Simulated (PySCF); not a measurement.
## The third ionisation energy along the 6p block

All values are computed (PySCF 2.14, energy differences of UHF-based or UKS calculations, no spin-orbit coupling). Values in eV. The last column holds reference values (NIST; (s) semi-empirical, (t) theoretical, else measured). Unmarked ones compare directly (S terms, centres of terms, or small fine structure); those marked * lie between the lowest fine-structure levels and include a spin-orbit shift.

| element | configurations | MP2 (valence and next inner shell) | SCS-MP2 (valence and next inner shell) | CCSD (valence and next inner shell) | MP2 (valence) | CCSD(T) (valence) | LDA | reference |
| --- | --- | --- | --- | --- | --- | --- | --- | --- |
| Tl (x2c-TZVPPall, spin-free X2C) | [Xe] 4f14 5d10 6s1 → [Xe] 4f14 5d10 | 29.800 | 29.555 | 29.556 | n/a | n/a | 30.846 | 29.852 |
| Pb (x2c-TZVPPall, spin-free X2C) | [Xe] 4f14 5d10 6s2 → [Xe] 4f14 5d10 6s1 | 31.900 | 31.771 | 31.577 | 30.377 | 30.563 | 32.679 | 31.937 |
| Bi (x2c-TZVPPall, spin-free X2C) | [Xe] 4f14 5d10 6s2 6p1 → [Xe] 4f14 5d10 6s2 | 23.500 | 23.397 | 23.477 | 23.278 | 23.339 | 23.964 | 25.571 * |
| Po (x2c-TZVPPall, spin-free X2C) | [Xe] 4f14 5d10 6s2 6p2 → [Xe] 4f14 5d10 6s2 6p1 | 26.145 | 26.006 | 26.073 | 25.919 | 25.968 | 26.433 | 27.3 ± 0.7 (s) * |
| At (x2c-TZVPPall, spin-free X2C) | [Xe] 4f14 5d10 6s2 6p3 → [Xe] 4f14 5d10 6s2 6p2 | 28.849 | 28.665 | 28.727 | 28.621 | 28.647 | 28.896 | 26.58 ± 0.05 (s) * |
| Rn (x2c-TZVPPall, spin-free X2C) | [Xe] 4f14 5d10 6s2 6p4 → [Xe] 4f14 5d10 6s2 6p3 | 28.344 | 28.336 | 28.391 | 28.167 | 28.317 | 29.076 | 29.4 ± 1 (s) * |

For Po, At, Rn a determinant mixes LS terms or the coupling is close to jj, so these rows are model values.

"Valence" correlates the outer s and p shells and, in groups 3 to 12 and the f block, the outer d or f shell, open or full, or the next shell where the ion has no valence electron left; the wider scheme adds the next inner shell.
